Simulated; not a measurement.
Ideal-gas functions of `FB[SeH]` at 800 K and 1 bar, from a frequency run at PBE0-D4/def2-TZVP.

Molar mass 110.79 g/mol, point group Cs (symmetry number 1), electronic degeneracy 1, moments of inertia 10.524, 139.286, 149.81 u Å². Harmonic wavenumbers (cm⁻¹, unscaled): 287, 382, 640, 770, 808, 1086, 1312, 2460, 2652.

Use S(trans) = R[1.5 ln M + 2.5 ln T − 1.1517]; rotational temperatures θ = 24.2544 K / I; S(rot) = R[ln(√π/σ · √(T³/θAθBθC)) + 1.5]; for each mode x = 1.438777 ν̃/T, S = R[x/(eˣ − 1) − ln(1 − e⁻ˣ)] and H = RT x/(eˣ − 1); 1 cm⁻¹ = 0.0119627 kJ/mol; R = 8.31446 J/(mol·K).

Q: By hand: the entropy, in J/(mol·K).

A: Translation 188.1. Rotation: θ = 2.3047, 0.1741, 0.1619 K, giving 112.0. Vibration, mode by mode: 13.90, 11.60, 7.59, 6.24, 5.90, 3.96, 2.87, 0.55, 0.41, in all 53.0. Electronic 0.0. Sum 353.1 J/(mol·K).

Q: By hand: H − E and G − E in kJ/mol, counted from the electronic energy.

A: Zero-point energy ½ × 10397 × 0.0119627 = 62.2; thermal vibration 23.7; translation, rotation and pV give 4 RT = 26.6. H − E = 112.5 kJ/mol, and G − E = 112.5 − 800 × 353.1/1000 = -170.0 kJ/mol.

Vibration gives 15 % of the entropy. The sum counts one conformer and one mirror image; others add a mixing term.

Wall-clock times of runs on this molecule (5 atoms): PBE0-D4/def2-TZVP relaxation, 13 s; PBE0-D4/def2-TZVP vibrational analysis, 41 s. They ran on 2 threads (processor not recorded). The program was a development build.
